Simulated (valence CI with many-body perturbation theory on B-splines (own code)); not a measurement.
The numbers below are computed, except where a source is named.
# Fr LXXIV: what each term of the Hamiltonian does

Level of theory: configuration interaction combined with many-body perturbation theory (CI+MBPT): four valence electrons over a frozen Dirac-Fock core [Ne], a basis of 11 s, 11 p, 9 d, 7 f, 5 g, 2 h, 1 i functions for each j, with the one-electron correlation potential Σ1, the two-electron term Σ2, the three-electron term Σ3, Breit, model QED; selected CI, second order for the rest (own B-spline code, finite nucleus).

No measured spectrum was set against this ion. As an estimate, large intervals hold to a few tenths of a per cent, small ones and those within an open d or f shell to about a per cent.

Each rung adds one term. CI alone is the Dirac-Coulomb CI over the frozen core; QED comes last and gives the full result, which names the levels. Energies are above (3s^2 3p1/2^2) J=0 on the same rung, in × 10³ cm⁻¹.

Levels are named by their leading jj configuration (3d3/2^4 stands for four electrons in 3d with j = 3/2), which in mixed levels can hold well under half, so a name can repeat and another be missing. Letters in brackets count levels of one name in rising energy.

```tsv
Level	CI alone	Σ1	Σ2	Σ3	Breit	QED	Full
(3s^2 3p1/2 3p3/2) J=1	6320.0	+2.45	+1.75	+0.10	-74.39	+4.43	6254.4
(3s^2 3p1/2 3p3/2) J=2	6415.8	+2.46	+1.43	-0.05	-81.33	+4.38	6342.7
(3s 3p1/2^2 3p3/2) J=2	8123.9	-0.16	+0.91	+0.58	-20.71	-60.29	8044.2
(3s 3p1/2^2 3p3/2) J=1	8373.3	-0.12	-0.97	+0.23	-30.08	-49.39	8293.0
(3s^2 3p1/2 3d3/2) J=2	8535.5	+0.04	-0.48	-0.57	-89.38	-11.55	8433.6
(3s^2 3p1/2 3d3/2) J=1	9005.3	+0.01	-6.62	-1.45	-67.08	-23.31	8906.9
(3s^2 3p1/2 3d5/2) J=2	10143	+1.96	-3.01	-1.16	-113.26	-8.25	10019
(3s^2 3p1/2 3d5/2) J=3	10173	+1.99	-2.06	-1.24	-125.14	-7.52	10039
(3s 3p1/2^2 3d3/2) J=1	10370	-2.59	-1.91	-0.37	-20.19	-76.79	10269
(3s 3p1/2^2 3d3/2) J=2	10452	-2.58	-2.22	-0.60	-25.46	-76.78	10344
(3s 3p1/2^2 3d5/2) J=3	11947	-0.65	-3.69	-0.85	-60.60	-73.37	11808
(3s 3p1/2^2 3d5/2) J=2	12084	-0.66	-3.98	-1.31	-55.90	-73.55	11948
(3s^2 3p3/2^2) J=2	12806	+4.88	+3.23	-0.06	-149.61	+8.13	12672
(3s^2 3p3/2^2) J=0	12999	+4.89	+2.78	-0.28	-141.68	+8.04	12873
(3s 3p1/2 3p3/2^2) J=2 [a]	14329	+2.27	+3.82	+0.62	-92.38	-54.89	14189
(3s 3p1/2 3p3/2^2) J=3	14537	+2.31	+2.64	+0.46	-105.64	-54.68	14382
(3s 3p1/2 3p3/2^2) J=0	14614	+2.30	+3.30	+0.38	-93.52	-48.19	14479
(3s 3p1/2 3p3/2^2) J=2 [b]	14768	+2.35	+0.79	+0.21	-116.72	-39.77	14615
(3s 3p1/2 3p3/2^2) J=1 [a]	14781	+2.31	+0.88	+0.19	-104.81	-45.52	14634
(3s 3p1/2 3p3/2^2) J=1 [b]	14904	+2.30	-1.71	+0.09	-89.71	-56.71	14758
(3s^2 3p3/2 3d3/2) J=3	15232	+2.49	-1.71	-1.14	-163.70	-8.90	15059
(3s^2 3p3/2 3d3/2) J=1	15301	+2.46	-3.80	-1.01	-140.86	-19.26	15138
(3s^2 3p3/2 3d3/2) J=2	15311	+2.42	-4.92	-1.01	-135.78	-26.60	15145
(3s^2 3p3/2 3d3/2) J=0	15302	+2.47	-3.03	-1.08	-138.26	-16.25	15145
(3s^2 3p3/2 3d5/2) J=4	16402	+4.43	+1.64	-0.62	-195.81	-3.65	16208
(3s 3p1/2 3p3/2 3d3/2) J=2 [a]	16406	-0.17	+2.20	+0.40	-88.04	-78.64	16241
(3s 3p1/2 3p3/2 3d3/2) J=0 [a]	16454	-0.14	+2.70	+0.12	-86.75	-73.68	16296
(3s^2 3p3/2 3d5/2) J=2	16504	+4.41	-0.28	-0.82	-188.85	-4.30	16314
(3s 3p1/2 3p3/2 3d3/2) J=1 [a]	16485	-0.14	+1.98	-0.03	-95.12	-72.39	16319
(3s 3p1/2 3p3/2 3d3/2) J=3 [a]	16556	-0.12	+1.74	-0.06	-108.29	-72.17	16377
(3p1/2^2 3p3/2^2) J=2	16650	-0.18	-1.51	+0.34	-66.98	-98.70	16483
```

The middle columns are the shifts that each term adds.

Task: How does the ionisation energy move along the ladder, and which term matters most?

Result: CI alone 9914.2, + Σ1 9915.5, + Σ2 9915.7, + Σ3 9915.5, + Breit 9896.7, + QED 9895.7 eV. The largest step is Breit, -18.8 eV. NIST lists 9890 ± 90 eV (theoretical).

Run time: the run behind this took 3.2 min of wall time on one thread of Arm Neoverse V2. The host was shared with other jobs.
